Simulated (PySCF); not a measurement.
# Removing an electron from cyclo-(F2SnCH2)2

Compound: cyclo-(F2SnCH2)2, C₂H₄F₄Sn₂.
Z-matrix (Å and degrees, PBE0-D3(BJ)/def2-SVP geometry), rows numbered from 1:
```
Sn
F   1  1.9286
F   1  1.9287  2  104.62
C   1  2.1682  2  115.19  3   128.19
Sn  4  2.1690  1   88.72  2   118.53
F   5  1.9288  4  115.27  1  -119.25
F   5  1.9286  4  114.84  1   118.59
C   5  2.1683  4   91.27  1     0.06
H   4  1.0999  1  113.95  2     2.31
H   4  1.0997  1  114.28  2  -125.32
H   8  1.0997  1  114.22  2    -2.38
H   8  1.0997  1  114.21  2   125.57
```

Level: wB97X-D/def2-SVPD (PySCF). Frontier orbitals with their largest atomic shares (Löwdin; up to four atoms above 4 %):

| orbital | ε (eV) | main atoms |
| --- | --- | --- |
| HOMO−3 | -13.41 | F2 49 %, F3 48 % |
| HOMO−2 | -11.91 | C8 17 %, C4 17 %, Sn5 10 %, Sn1 10 % |
| HOMO−1 | -11.50 | C8 28 %, C4 28 %, Sn5 9 %, Sn1 8 % |
| HOMO | -10.64 | ? |
| LUMO | -0.99 | Sn5 23 %, Sn1 23 %, C8 10 %, C4 10 % |
| LUMO+1 | 0.36 | Sn1 22 %, Sn5 22 %, C4 14 %, C8 14 % |
| LUMO+2 | 0.49 | C8 20 %, C4 20 %, Sn1 15 %, Sn5 15 % |

**Question.** What vertical ionisation energy does ΔSCF give, and how far is −ε(HOMO) from it?

**Answer.** ΔSCF: 10.78 eV (1041 kJ/mol; threshold wavelength 115 nm); ⟨S²⟩ of the doublet left behind is 0.770, against 0.75 for a pure doublet. −ε(HOMO) is 10.64 eV, 0.14 eV below it. In exact Kohn–Sham theory the two would be equal; wB97X-D (range-separated hybrid) comes within 0.14 eV of that here.

**Question.** On which atoms does the HOMO lie?

**Answer.** C4 (carbon bonded to 2 Sn and 2 H) 26 %, C8 (carbon bonded to 2 Sn and 2 H) 26 %, Sn1 (tin bonded to 2 C and 2 F) 12 %, Sn5 (tin bonded to 2 C and 2 F) 12 %, so no atom holds as much as 40 %. The HOMO−1 lies 0.86 eV lower.

**Question.** And the vertical electron affinity, the fundamental gap, Mulliken's electronegativity and the hardness (with the factor ½)?

**Answer.** EA = 0.86 eV by ΔSCF (−ε(LUMO) = 0.99 eV). IE − EA = 9.92 eV against an orbital gap of 9.65 eV; (IE + EA)/2 = 5.82 eV; (IE − EA)/2 = 4.96 eV. Parr's electrophilicity index (IE + EA)²/[8(IE − EA)] is 1.71 eV.

**Question.** With α = 90.4 au, estimate the like-pair dispersion coefficient by London's formula C6 = (3/4)α²I.

**Answer.** I = 0.3963 Eh, so C6 ≈ 2430 au, a rough estimate.

**Question.** What total energies stand behind the ΔSCF value?

**Answer.** E(N) = -906.34457 Eh and E(N − 1) = -905.94826 Eh at the same geometry, 0.39631 Eh apart. With one more electron, E(N + 1) = -906.37620 Eh.

**Question.** Shift the occupied levels rigidly so that −ε(HOMO) equals the ΔSCF value. What binding energies result?

**Answer.** The shift is +0.14 eV: HOMO 10.78, HOMO−1 11.64, HOMO−2 12.05, HOMO−3 13.55 eV. A rigid shift is only a rough guide to the deeper ionisations.

Geometry: PBE0-D3(BJ)/def2-SVP, one conformer, isolated molecule. Atoms past krypton carry effective core potentials; spin–orbit coupling is left out.

The pairwise dispersion term of wB97X-D wasn't added to the energies; at a given geometry it leaves orbitals and properties as they are.

The TDDFT wB97X-D/def2-SVPD run behind this (12 atoms in its input) took 7.2 min on one thread of Intel Xeon at 2.5 GHz, with a peak memory of 1.3 GiB. The host was shared, so the time is rough.
